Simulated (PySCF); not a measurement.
C3H12AlAsO.
Geometry (GFN2-xTB, Å), atoms numbered from 1 in this order:
```
atom  x, y, z in Å
C1    -0.6896   -1.5054    0.2825
C2    -1.4557   -0.3175   -0.2980
C3    -1.8603   -0.5816   -1.7466
O4    -0.6544    0.8242   -0.2282
Al5    0.4404    2.0527   -0.2152
As6    2.6460    0.5670   -0.2466
H7    -1.2954   -2.4067    0.2525
H8    -0.4120   -1.2936    1.3135
H9     0.2228   -1.6621   -0.2985
H10   -2.3602   -0.1419    0.3041
H11   -2.3935    0.2786   -2.1432
H12   -2.5006   -1.4577   -1.8081
H13   -0.9669   -0.7427   -2.3472
H14    0.8713    2.6001    1.1766
H15    0.6811    2.8981   -1.4849
H16    2.3523    0.0396    1.1148
H17    3.6300   -0.5588   -0.4766
H18    3.7358    1.4140    0.3081
```

Jobs on this species (18 atoms, 84 electrons) with PySCF (density fitting). Hardware of each: Intel Xeon Platinum 8488C, one thread, no GPU, shared host. Other jobs ran on the host; a repeat could differ by tens of per cent or more. Peak memory is the resident size of the whole Python process, interpreter and libraries included.

```csv
level and settings,work,basis functions,SCF cycles,wall time,peak memory
"OPBE/pcSseg-0, IEF-PCM cyclohexane","25 singlets by full TDDFT, 5 Tamm–Dancoff triplets, polarisability",98,?,?,?
"B97-2/cc-pVDZ, fitting basis def2-universal-jkfit, level shift 0.1 Eh","25 singlets by TDA, 5 Tamm–Dancoff triplets, polarisability, density and orbital grids written",161,?,?,?
"PW91/6-31G*, fitting basis def2-qzvpp-jkfit","spin–spin couplings from 15 perturbed nuclei, spin–dipole term left out",130,12,29 s,0.50 GiB
"PBE0/pcSseg-1, IEF-PCM chloroform, fitting basis def2-universal-jkfit",shieldings,193,10,36 s,1.1 GiB
```

Question: Fill in the missing figures.

Answer: 
- OPBE/pcSseg-0, IEF-PCM cyclohexane; 25 singlets by full TDDFT, 5 Tamm–Dancoff triplets, polarisability: 19 s, 0.73 GiB, 13 SCF cycles
- B97-2/cc-pVDZ, fitting basis def2-universal-jkfit, level shift 0.1 Eh; 25 singlets by TDA, 5 Tamm–Dancoff triplets, polarisability, density and orbital grids written: 48 s, 0.74 GiB, 11 SCF cycles

Question: What do all jobs in the table cost together?

Answer: About 2.2 min; the longest takes about 36 % of that, and about 2.5 times as long as the shortest.
